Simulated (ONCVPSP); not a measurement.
LDA (Perdew-Zunger) ONCV dataset for Dy, scalar-relativistic all-electron reference.

ONCVPSP 4.0.1 input, shortened (lines: element, Z, core and valence counts, functional; n l f; lmax; l rc ep ncon nbas qcut; lloc lpopt rc5 dvloc0; l nproj debl; icmod fcfact rcfact), LDA (Perdew-Zunger), scalar-relativistic:

```
  Dy 66.00    9    5        3      upf
    1    0    2.00
    2    0    2.00
    2    1    6.00
    3    0    2.00
    3    1    6.00
    3    2   10.00
    4    0    2.00
    4    1    6.00
    4    2   10.00
    4    3   10.00
    5    0    2.00
    5    1    6.00
    6    0    1.00
    6    1    1.00
    3
    0    1.70    0.00    4    7    5.50
    1    2.95    0.00    5   10    4.80
    2    2.50    0.06    3    6    4.30
    3    1.10    0.00    3    8   16.00
    4    5    0.95   -1.00
    0    2    1.40
    1    2    2.90
    2    3    2.30
    3    2    3.30
    3    2.75    1.50
```

All-electron outer shells of the reference configuration (LDA (Perdew-Zunger), scalar-relativistic, ld1.x):

```
shell  level (eV)  outermost node (bohr)  outermost maximum (bohr)
   4d     -154.31                   0.26                      0.53
   5s      -50.55                   0.63                      1.16
   5p      -26.95                   0.67                      1.33
   4f       -4.77                      –                      0.54
   6s       -4.74                   1.57                      3.31
   6p       -1.85                   1.91                      4.64
```

(1) Is a potential produced?

Answers

(1) No. ONCVPSP 4.0.1 stopped with "sratom123: lschfb convergence ERROR n,l,iter= 4 3 4": the all-electron bound-state solver failed for one shell.

The ONCVPSP run behind this lasted 0.07 s of wall time on one thread (processor not recorded).
